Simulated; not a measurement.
The numbers below are computed, except where a source is named.
The mercury ion Hg4+, configuration [Kr] 4d10 4f14 5s2 5p5.75 5d8 6d0.25 (fractional occupations, a model configuration).

Level of theory: scalar-relativistic Kohn-Sham, HCTH/407, spin-polarised, spherical densities, point nucleus; open shells are filled with parallel spins first (spin-orbit coupling, left out, can overturn this in heavy ions) (a radial shooting solver on a logarithmic mesh with Libxc functionals).

Energy parts (eV):
| part | energy |
|---|---|
| total | -534125.93 |
| kinetic | 599683.50 |
| electron-nucleus | -1326614.30 |
| Hartree | 203147.17 |
| exchange-correlation | -10342.29 |

Orbitals (lengths in bohr, moments of r in powers of bohr; <r^-3> diverges for s and p1/2):
orbital	occ.	eigenvalue (eV)	<r^2>	<r^-3>	<r^4>
1s up	1	-83222.35	0.0003808	-	3.993e-07
1s down	1	-83222.31	0.0003808	-	3.993e-07
2s up	1	-14806.81	0.005794	-	0.00005818
2s down	1	-14806.57	0.005794	-	0.00005818
2p up	3	-12779.21	0.004897	26790	0.00004756
2p down	3	-12778.99	0.004897	26790	0.00004756
3s up	1	-3557.821	0.03732	-	0.002097
3s down	1	-3557.692	0.03732	-	0.002097
3p up	3	-2971.940	0.03845	6163	0.002316
3p down	3	-2971.799	0.03845	6163	0.002315
3d up	5	-2356.287	0.03182	760.7	0.001776
3d down	5	-2356.091	0.03182	760.7	0.001776
4s up	1	-825.8229	0.1796	-	0.04651
4s down	1	-825.5873	0.1796	-	0.04651
4p up	3	-633.5655	0.2053	1497	0.06226
4p down	3	-633.3427	0.2053	1497	0.06221
4d up	5	-405.6486	0.2319	162.3	0.08504
4d down	5	-405.3846	0.2317	162.3	0.08480
5s up	1	-173.1908	0.8980	-	1.158
5s down	1	-171.4792	0.8934	-	1.147
4f up	7	-152.4869	0.2780	32.00	0.1549
4f down	7	-152.1072	0.2765	32.07	0.1525
5p up	3	-120.8171	1.174	269.0	2.029
5p down	2.75	-118.8016	1.170	271.7	2.024
5d up	5	-60.8964	1.965	19.53	6.144
5d down	3	-58.8282	2.016	19.35	6.595
6d up	0.25	-21.9585	13.46	2.939	261.8
6d down	0	-20.6426	8.774	4.883	100.4

The highest occupied level is 6d up at -21.959 eV. Spin moment in Bohr magnetons: 2.5.

Timing: the calculation behind this needed 0.42 s (wall time) on one thread (processor not recorded).
